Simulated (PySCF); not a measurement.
GaHO, SMILES [OH][Ga] (connectivity only; charge and spin as stated), neutral, multiplicity 1. Heavy atoms are numbered as in [Ga:1][OH:2]. Hydrogens are named by the atom that carries them.

The structure is a stationary point at PBE-D3(BJ)/def2-TZVP. The geometry has at least one imaginary mode, so it is a saddle point at that level.

All values below come from M06-2X/def2-TZVPD in PySCF.

Mulliken values depend strongly on the basis, most of all with diffuse functions as here. ESP charges are fitted to the potential on shells at 1.4 to 2.0 van der Waals radii. Atomic charges (e), one atom of each kind:

| atom | Mulliken | ESP fit | IAO | meta-Löwdin |
|---|---|---|---|---|
| Ga1 | 0.05 | (withheld) | 0.46 | 0.44 |
| O2 (OH) | -0.38 | (withheld) | -0.82 | -0.78 |
| H on O2 | 0.33 | (withheld) | 0.36 | 0.34 |

**Question.** Complete the blanks. (The exact figures need the calculation; the answer reports its results.)

**Answer.** 
- Ga1, ESP fit: 0.19
- O2 (OH), ESP fit: -0.47
- H on O2, ESP fit: 0.28
